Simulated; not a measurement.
Results of a calculation; reference values are marked as such.
All-electron atom: Ta II in [Xe] 4f14 5d2 6s1 5f1 (not the ground configuration).

Code: a radial shooting solver on a logarithmic mesh with Libxc functionals. Model: scalar-relativistic Kohn-Sham, r2SCAN, spin-polarised, spherical densities, finite nucleus; open shells are filled with parallel spins first (spin-orbit coupling, left out, can overturn this in heavy ions); meta-GGA in the generalised Kohn-Sham scheme; Fermi nuclear charge, rms radius 5.3507 fm.

Energy parts (eV):
| part | energy |
|---|---|
| total | -424586.91 |
| kinetic | 466382.13 |
| electron-nucleus | -1047481.54 |
| Hartree | 165089.88 |
| exchange-correlation | -8577.38 |

Orbitals (lengths in bohr, moments of r in powers of bohr; <r^-3> diverges for s and p1/2):
\begin{tabular}{lrrr}
orbital & occ. & eigenvalue (eV) & <r^-3> \\ \hline
1s up & 1 & -67452.29 & - \\
1s down & 1 & -67452.28 & - \\
2s up & 1 & -11626.93 & - \\
2s down & 1 & -11626.79 & - \\
2p up & 3 & -10188.91 & 18750 \\
2p down & 3 & -10188.80 & 18750 \\
3s up & 1 & -2684.573 & - \\
3s down & 1 & -2684.574 & - \\
3p up & 3 & -2254.798 & 4171 \\
3p down & 3 & -2254.789 & 4171 \\
3d up & 5 & -1752.386 & 537.1 \\
3d down & 5 & -1752.317 & 537.1 \\
4s up & 1 & -564.6411 & - \\
4s down & 1 & -564.5411 & - \\
4p up & 3 & -423.0417 & 956.5 \\
4p down & 3 & -422.9532 & 956.2 \\
4d up & 5 & -240.8394 & 105.3 \\
4d down & 5 & -240.7247 & 105.3 \\
4f up & 7 & -39.8821 & 17.22 \\
4f down & 7 & -39.5828 & 17.34 \\
5s up & 1 & -89.9620 & - \\
5s down & 1 & -88.9403 & - \\
5p up & 3 & -55.7542 & 131.7 \\
5p down & 3 & -54.2214 & 136.0 \\
5d up & 2 & -17.4759 & 6.981 \\
5d down & 0 & -14.4712 & 7.783 \\
5f up & 1 & -2.4770 & 0.01909 \\
6s up & 1 & -16.8843 & - \\
\end{tabular}

The highest occupied level is 5f up at -2.477 eV. The configuration is held as typed, so some empty levels lie below it. Summed over all electrons, <r^2> = 120.0 bohr^2, which gives a Langevin (diamagnetic) susceptibility term of -95 x 10^-6 cm^3/mol. The spin density at the nucleus is 95.2 e/bohr^3 (1s 0.6, 2s -0.8, 3s 0.6, 4s 1.5, 5s -11.0, 6s 104.3). Spin moment in Bohr magnetons: 4. The electron density at the nucleus is 1.394e+06 e/bohr^3 (large components only). The density falls to 0.001 e/bohr^3 at r = 4.22 bohr.

The run behind this took 0.34 s on one thread (processor not recorded).
